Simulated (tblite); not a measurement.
C3F5, charge +1, singlet, at a GFN2-xTB geometry (a state made from the parent by changing its charge); IPEA1-xTB in tblite.

The tblite input:
```
$ tblite run mol.xyz --method ipea1 --charge 1 --spin 0 --json tblite.json --no-restart

# file mol.xyz
8

F      2.27479348    -0.59279848     0.42279714
C      1.22726971    -0.19312920    -0.16999650
F      1.40767272     0.15677021    -1.38368016
C     -0.02232710    -0.14359112     0.46533909
F     -0.08268116    -0.53174308     1.72323226
C     -1.21246828     0.28832084    -0.13849328
F     -1.27655701     0.68646746    -1.34901993
F     -2.31821091     0.31357021     0.48210449
```

The log (banner, timings and long lists left out):

```
xTB calculator
 | screened Coulomb repulsion
 | Coulomb electrostatics
 |  * isotropic Klopman-Ohno-Mataga-Nishimoto electrostatics
 |  * onsite third-order electrostatics
 | DFT-D3(BJ) dispersion correction

halogen bonding energy    0.0000000000000E+00 Eh
repulsion energy          1.7416840896501E-01 Eh
dispersion energy        -2.1754178131386E-03 Eh
number of electrons       4.6000000000000E+01 e
integral cutoff           4.0000000000000E+01 bohr

------------------------------------------------------------
  cycle        total energy    energy error   density error
------------------------------------------------------------
      1     -33.24086421703  -3.3412857E+01   4.9550989E-01
      2     -33.38076813892  -1.3990392E-01   3.5310858E-01
      3     -33.49201057341  -1.1124243E-01   2.4855356E-01
      4     -33.63727866219  -1.4526809E-01   7.9542122E-02
      5     -33.68179989401  -4.4521232E-02   7.6045410E-03
      6     -33.68212634223  -3.2644822E-04   1.4930700E-03
      7     -33.68214192081  -1.5578581E-05   7.5149457E-04
      8     -33.68214399477  -2.0739561E-06   4.5917004E-05
      9     -33.68214400863  -1.3860344E-08   1.6539738E-06
------------------------------------------------------------

electronic energy        -3.3854136999778E+01 Eh
total energy             -3.3682144008626E+01 Eh

Post processing:
 | Mayer-Wiberg bond orders

[Info] JSON dump of results written to 'tblite.json'
```
